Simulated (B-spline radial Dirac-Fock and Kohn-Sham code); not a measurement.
**Kohn-Sham estimates against Dirac-Fock for the levels of Fm⁸⁷⁺**

System: fermium as Fm⁸⁷⁺, [Ne] 3s2 3p1.

The density-functional columns are spherical, spin-unpolarised Dirac-Kohn-Sham results without Breit or QED terms: −ε is minus the orbital energy of the initial state and ΔSCF the difference of two total energies. The reference in the last column comes from Dirac-Fock (average of configuration) total-energy differences with a finite nucleus, the Breit interaction including its frequency dependence, and self-energy and vacuum-polarisation corrections. All numbers are from a radial atomic solver, in eV; a selection of levels is shown. The Kohn-Sham columns are given as differences from the reference. For the 1s level of heavy atoms much of the gap between ΔSCF and the reference is the Breit and QED part, -972.6 eV here; for other levels the error of the functional can be larger.

| level | LDA −ε − DF | LDA ΔSCF − DF | Dirac-Fock |
| --- | --- | --- | --- |
| 1s | +20.9 | +986.9 | 151182.2 |
| 2s | -215.4 | +23.1 | 36333.9 |
| 2p1/2 | -102.2 | +198.8 | 35500.7 |
| 2p3/2 | -165.0 | +68.6 | 29574.0 |
| 3s | -44.5 | +50.0 | 14660.5 |
| 3p | -67.2 | +26.3 | 13317.7 |

Values without a named source are computed, but for edge energies of neutral atoms, which are taken from tables.
